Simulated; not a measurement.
Results at the PBE0-D4/def2-TZVP geometry: HOMO–LUMO gap (B3LYP/def2-TZVPP) 5.52 eV; HOMO energy (PBE0/def2-TZVPP) -7.40 eV; HOMO energy (PBE/def2-TZVPP) -6.32 eV.

Each molecule was computed in one conformer, which needn't be the lowest.

**Question.** Which molecule gave them?
A. `C[C@@]12[C@H]3[C@H]4[C@H]5[C@@H]1[Hf]45321678([OH])([OH])[C@@H]2[C@H]1[C@H]6[C@@]7(C)[C@@H]28`
B. `C[C@@]12[C@H]3[C@H]4[C@H]5[C@@H]1[Zr]4532([OH])([Cl])[Cl]`
C. `C[C@@]12[C@H]3[C@H]4[C@H]5[C@@H]1[Ti]45321678([CH3])([F])[C@@H]2[C@H]1[C@H]6[C@@]7(C)[C@@H]28`
D. `[NH2][Hf]1234([NH2])([F])[C@@H]5[C@H]1[C@H]2[C@@]3([SiH3])[C@@H]54`

**Answer.** B. The others give `C[C@@]12[C@H]3[C@H]4[C@H]5[C@@H]1[Hf]45321678([OH])([OH])[C@@H]2[C@H]1[C@H]6[C@@]7(C)[C@@H]28`: 5.84, -6.34, -5.36; `[NH2][Hf]1234([NH2])([F])[C@@H]5[C@H]1[C@H]2[C@@]3([SiH3])[C@@H]54`: 5.85, -6.81, -5.55; `C[C@@]12[C@H]3[C@H]4[C@H]5[C@@H]1[Ti]45321678([CH3])([F])[C@@H]2[C@H]1[C@H]6[C@@]7(C)[C@@H]28`: 4.62, -6.40, -5.43.

B3LYP here is the variant with VWN-RPA as its local correlation; programs differ in this.

Wall times of runs on species here (18 to 32 atoms): PBE0-D4/def2-TZVPP single point (4 runs), 2.8 to 8.5 s each; PBE0-D4/def2-TZVP relaxation (4 runs), 43 s to 4.1 min each. They ran on one NVIDIA H100 GPU, with 4 to 11 threads of AMD EPYC 7R13 (where recorded). Some hosts and some GPUs were shared with other jobs. The program was a development build.
